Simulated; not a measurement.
Reactions of C₃H₇NSi (`C[SiH2]C1C=N1`).

Gas-phase electronic energies from the program, PBE0-D4/def2-TZVP geometries. CBS: MP2 limit from def2 TZ/QZ plus the TZ coupled-cluster correction, frozen cores. This one scheme is used for every species. DFT in def2-TZVPP. For Ga outer-core shells are correlated without core-valence functions, which leaves a few kJ/mol of doubt a bond. Scalar relativity is left out up to krypton. One conformer a species, not always the lowest. Close contacts that the SMILES don't draw, and that count in the energies: O···B 1.68 Å in `BCO`.

```json
{"reaction": "`C[SiH2]C1C=N1` + `BN[SiH](C)C` → `BN([SiH2]C)[SiH](C)C` + `C1=NC1`", "MP2/CBS(def2) (kJ/mol)": "-57", "ωB97M-V (kJ/mol)": "-56", "B2PLYP (kJ/mol)": "-49"}
{"reaction": "`C[SiH2]C1C=N1` + `C=NO` → `C[SiH2]O` + `C=NC1C=N1`", "MP2/CBS(def2) (kJ/mol)": "-256", "ωB97M-V (kJ/mol)": "-236", "B2PLYP (kJ/mol)": "-241"}
{"reaction": "`C[SiH2]C1C=N1` → `C=C=C(N)[SiH3]`", "MP2/CBS(def2) (kJ/mol)": "-1", "ωB97M-V (kJ/mol)": "-10", "B2PLYP (kJ/mol)": "-18"}
{"reaction": "`C[SiH2]C1C=N1` + `[CH3][Al]([SiH3])[Cl]` → `C[SiH2][Al]([CH3])[Cl]` + `[SiH3]C1C=N1`", "MP2/CBS(def2) (kJ/mol)": "10", "ωB97M-V (kJ/mol)": "10", "B2PLYP (kJ/mol)": "9"}
{"reaction": "`C[SiH2]C1C=N1` + `BCO` → `BCOC` + `[SiH3]C1C=N1`", "MP2/CBS(def2) (kJ/mol)": "95", "ωB97M-V (kJ/mol)": "85", "B2PLYP (kJ/mol)": "77"}
{"reaction": "`C[SiH2]C1C=N1` + `CC(F)Cl` → `C[SiH2]C(F)Cl` + `CC1C=N1`", "MP2/CBS(def2) (kJ/mol)": "22", "ωB97M-V (kJ/mol)": "18", "B2PLYP (kJ/mol)": "20"}
{"reaction": "`C[SiH2]C1C=N1` + H–F → `C[SiH2]F` + `C1=NC1`", "MP2/CBS(def2) (kJ/mol)": "-138", "ωB97M-V (kJ/mol)": "-147", "B2PLYP (kJ/mol)": "-152"}
{"reaction": "`C[SiH2]C1C=N1` + `[BH2][GaH][CH3]` → `[BH2][GaH][SiH2]C` + `CC1C=N1`", "MP2/CBS(def2) (kJ/mol)": "5", "ωB97M-V (kJ/mol)": "-2", "B2PLYP (kJ/mol)": "-3"}
{"reaction": "`C[SiH2]C1C=N1` + `N[SiH](O)O` → `C[SiH2]N[SiH](O)O` + `C1=NC1`", "MP2/CBS(def2) (kJ/mol)": "-64", "ωB97M-V (kJ/mol)": "-66", "B2PLYP (kJ/mol)": "-65"}
{"reaction": "`C[SiH2]C1C=N1` + `OC(O)=CCl` → `[SiH3]C1C=N1` + `CC(Cl)=C(O)O`", "MP2/CBS(def2) (kJ/mol)": "50", "ωB97M-V (kJ/mol)": "52", "B2PLYP (kJ/mol)": "50"}
```

Problem. Give the CCSD(T)/CBS values in the same order. (Best estimate.)

Solution. The calculation gave: -56, -242, -10, 10, 85, 20, -141, -2, -65, 49 kJ/mol.

Largest T1 diagnostic: 0.014, for `C=NO`.

Wall times of runs on species here (2 to 21 atoms): PBE0-D4/def2-TZVPP single point (24 runs), 0.15 to 13 s each on 2 to 4 threads, plus one NVIDIA H100 GPU for 2 of the runs; wB97M-V/def2-TZVPP single point (24 runs), 0.55 to 15 s each on 2 to 4 threads, plus one NVIDIA H100 GPU for 2 of the runs; PBE0-D4/def2-TZVP relaxation (24 runs), 0.76 to 74 s each on 2 to 4 threads, plus one NVIDIA H100 GPU for 2 of the runs; PBE0-D4/def2-TZVP vibrational analysis (20 runs), 1.2 s to 3.4 min each on 2 to 4 threads. They ran on various AMD EPYC, Arm Neoverse and Intel Xeon processors (where recorded). Some hosts and some GPUs were shared, and the program was a development build.
